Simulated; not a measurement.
Gas-phase electronic energies from the program, PBE0-D4/def2-TZVP geometries. CBS: MP2 limit from def2 TZ/QZ plus the TZ coupled-cluster correction, frozen cores. This one scheme is used for every species. DFT in def2-TZVPP. Each species was taken in one conformer, which may not be the lowest.

`C[SiH2][SiH](F)F` + `NCF` → `C[SiH2]NCF` + `F[SiH2]F`  (cleavage of the Si–Si bond)

`C[SiH2][SiH](F)F`:

Cartesian coordinates in Å:
```
C 0.783 0.998 1.178
Si -0.138 -0.558 0.692
Si -0.640 -0.546 -1.597
F -1.511 0.747 -1.942
F 0.713 -0.416 -2.436
H 0.182 1.884 0.964
H 1.016 0.991 2.245
H 1.720 1.080 0.623
H -1.423 -0.683 1.436
H 0.671 -1.778 0.971
H -1.373 -1.718 -2.135
```

`NCF`:

```xyz
7

N    -0.858    0.237   -0.082
C     0.500    0.057    0.221
F     1.107   -0.987   -0.499
H    -1.013    0.494   -1.047
H    -1.421   -0.569    0.151
H     1.063    0.960   -0.022
H     0.621   -0.192    1.277
```

`C[SiH2]NCF`:

Cartesian coordinates in Å:
```
C -1.335 1.060 0.547
Si -0.733 -0.703 0.565
N 0.506 -0.901 -0.641
C 1.547 0.013 -0.856
F 2.534 -0.034 0.142
H -0.556 1.753 0.874
H -1.671 1.357 -0.449
H -2.176 1.165 1.237
H -0.282 -1.049 1.943
H -1.809 -1.661 0.195
H 0.741 -1.846 -0.907
H 2.065 -0.190 -1.797
H 1.168 1.037 -0.852
```

`F[SiH2]F`:

Cartesian coordinates in Å:
```
F 0.668 -0.823 -1.137
Si 0.002 0.054 0.004
F -0.732 -0.927 1.010
H 1.070 0.761 0.734
H -1.008 0.935 -0.612
```

| level | ΔE (kJ/mol) |
| --- | --- |
| ωB97X-V | -52.1 |
| MP2/CBS(def2) | -66.6 |

**Question.** What does CCSD(T)/CBS give? (Estimate.)

**Answer.** The program gave: -57.7 kJ/mol. The listed levels differ from it by 5.6, -8.9 kJ/mol.

Largest T1 diagnostic among the species: 0.012.

From PBE to PBE0 (25 % exact exchange), in def2-TZVPP and without D4, ΔE moves by −7.5 kJ/mol.

CCSD(T)/CBS has its own doubt, a few kJ/mol and more with outer-core shells, so smaller differences from it don't rank the levels.

Wall-clock times of runs on species here (5 to 13 atoms): PBE0-D4/def2-TZVPP single point (4 runs), 0.6 to 3.6 s each; wB97X-V/def2-TZVPP single point (4 runs), 1.4 to 9.5 s each; PBE0-D4/def2-TZVP relaxation (4 runs), 2.6 to 48 s each; PBE0-D4/def2-TZVP vibrational analysis (3 runs), 4.1 to 64 s each; CCSD(T)/def2-TZVPP single point (4 runs), 1.7 s to 4.9 min each. They ran on 2 to 4 threads of various AMD EPYC and Arm Neoverse processors. The hosts were shared, and the program was a development build.
